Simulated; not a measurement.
Species: Fr3+. Configuration: [Hg] 6p4 (the NIST ground configuration).

All-electron calculation, scalar-relativistic Kohn-Sham, BLYP, spin-polarised, spherical densities, point nucleus; open shells are filled with parallel spins first (spin-orbit coupling, left out, can overturn this in heavy ions). Program: a radial shooting solver on a logarithmic mesh with Libxc functionals.

Energy parts (hartree):
total: -24257.6776
kinetic: 27954.1284
electron-nucleus: -60871.1794
Hartree: 9087.5404
exchange-correlation: -428.1670

Orbitals (lengths in bohr, moments of r in powers of bohr; <r^-3> diverges for s and p1/2):
| orbital | occ. | eigenvalue (hartree) | <r^-3> |
|---|---|---|---|
| 1s up | 1 | -3728.494 | - |
| 1s down | 1 | -3728.492 | - |
| 2s up | 1 | -682.9209 | - |
| 2s down | 1 | -682.9198 | - |
| 2p up | 3 | -577.1704 | 37620 |
| 2p down | 3 | -577.1687 | 37620 |
| 3s up | 1 | -169.2210 | - |
| 3s down | 1 | -169.2196 | - |
| 3p up | 3 | -139.4339 | 8930 |
| 3p down | 3 | -139.4323 | 8930 |
| 3d up | 5 | -111.4258 | 1039 |
| 3d down | 5 | -111.4244 | 1039 |
| 4s up | 1 | -41.70818 | - |
| 4s down | 1 | -41.70584 | - |
| 4p up | 3 | -31.96371 | 2273 |
| 4p down | 3 | -31.96125 | 2273 |
| 4d up | 5 | -21.43069 | 237.8 |
| 4d down | 5 | -21.42797 | 237.8 |
| 4f up | 7 | -9.99605 | 51.10 |
| 4f down | 7 | -9.99310 | 51.11 |
| 5s up | 1 | -9.17153 | - |
| 5s down | 1 | -9.16520 | - |
| 5p up | 3 | -6.29144 | 486.9 |
| 5p down | 3 | -6.28517 | 487.0 |
| 5d up | 5 | -3.12978 | 38.48 |
| 5d down | 5 | -3.11858 | 38.71 |
| 6s up | 1 | -2.02311 | - |
| 6s down | 1 | -1.97620 | - |
| 6p up | 3 | -1.37027 | 74.29 |
| 6p down | 1 | -1.31844 | 74.21 |

The highest occupied level is 6p down at -35.877 eV. The density falls to 0.001 e/bohr^3 at r = 3.77 bohr. Summed over all electrons, <r^2> = 50.11 bohr^2, which gives a Langevin (diamagnetic) susceptibility term of -39.7 x 10^-6 cm^3/mol. Spin moment in Bohr magnetons: 2. For comparison, the ionisation energy in NIST's Atomic Spectra Database is 39 eV (theoretical). In exact Kohn-Sham theory the highest level is minus the ionisation energy, but local and semilocal functionals leave it too shallow, through self-interaction and a potential that decays too fast; potentials with the right tail come closer.

Cost: the calculation behind this took 0.36 s of wall time on one thread (processor not recorded).
